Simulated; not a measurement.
Reactions of CH$_{4}$FGaSe (`[CH3][Ga]([F])[SeH]`).

Computed with an electronic-structure code on PBE0-D4/def2-TZVP structures; ΔE is electronic, products minus reactants. CCSD(T)/CBS adds triple-zeta CCSD(T) − MP2 to the extrapolated MP2 energy (def2 sets, frozen cores). This one scheme is used for every species. For Ga, Se outer-core shells are correlated without core-valence functions, which leaves a few kJ/mol of doubt a bond. Scalar relativity is left out up to krypton. One conformer a species, not always the lowest.

Task: Order these by ΔE at CCSD(T)/CBS, lowest first. (An estimate is asked.)
A. `[CH3][Ga]([F])[SeH]` + `[SiH3][SiH2]Cl` → `C[SiH2][SiH2]Cl` + `[F][GaH][SeH]`
B. `[CH3][Ga]([F])[SeH]` + H–F → `[CH3][Ga]([F])[F]` + H₂Se
C. `[CH3][Ga]([F])[SeH]` + CH₃OH → `C[O][Ga]([CH3])[F]` + H₂Se
D. `[CH3][Ga]([F])[SeH]` + H₂ → `[F][GaH][SeH]` + CH₄
E. `[CH3][Ga]([F])[SeH]` + H₂ → `[CH3][GaH][F]` + H₂Se
F. `[CH3][Ga]([F])[SeH]` + H₂S → `[F][Ga]([SH])[SeH]` + CH₄
G. `[CH3][Ga]([F])[SeH]` + `[CH3][Al]([NH2])[OH]` → `C[CH2][Al]([NH2])[OH]` + `[F][GaH][SeH]`
H. `[CH3][Ga]([F])[SeH]` + `FC1O[SiH2]1` → `FC1([SeH])O[SiH2]1` + `[CH3][GaH][F]`

Result: F (-90.2 kJ/mol), D (-20.6 kJ/mol), A (+5.8 kJ/mol), B (+22.8 kJ/mol), C (+53.8 kJ/mol), G (+65.5 kJ/mol), E (+94.3 kJ/mol), H (+154.1 kJ/mol).

Largest T1 diagnostic: 0.015, for `FC1O[SiH2]1`.

Wall-clock times of runs on species here: PBE0-D4/def2-TZVP vibrational analysis (17 runs), 0.15 s to 7.8 min each. They ran on 2 to 4 threads of various AMD EPYC and Arm Neoverse processors (where recorded), plus one NVIDIA H100 GPU for 3 of the runs. Some shared hosts and GPUs; development build.
